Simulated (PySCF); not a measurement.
CH6AlNO, SMILES C[O][AlH][NH2]. Heavy atoms are numbered as in [AlH:1]([O:3][CH3:4])[NH2:8]. Hydrogens are named by the atom that carries them.

The structure is a stationary point at r2SCAN-D4/def2-SVP. One conformer was computed; it need not be the lowest.

These are PySCF with r2SCAN/def2-TZVP values and carry that method's errors.

ESP charges are fitted to the potential on shells at 1.4 to 2.0 van der Waals radii. Atomic charges (e), one atom of each kind:

| atom | meta-Löwdin | Mulliken | ESP fit | IAO | Löwdin |
|---|---|---|---|---|---|
| Al1 (AlH) | 0.88 | 0.56 | 1.05 | 1.05 | 0.06 |
| H on Al1 | -0.16 | -0.11 | -0.29 | -0.22 | -0.12 |
| O3 | -0.63 | -0.38 | -0.55 | -0.66 | 0.07 |
| C4 (CH3) | -0.10 | -0.12 | 0.09 | -0.18 | -0.37 |
| H on C4 | 0.09 | 0.08 | 0.03 | 0.11 | 0.10 |
| N8 (NH2) | -0.76 | -0.68 | -1.21 | -0.91 | -0.28 |
| H on N8 | 0.24 | 0.23 | 0.39 | 0.27 | 0.16 |
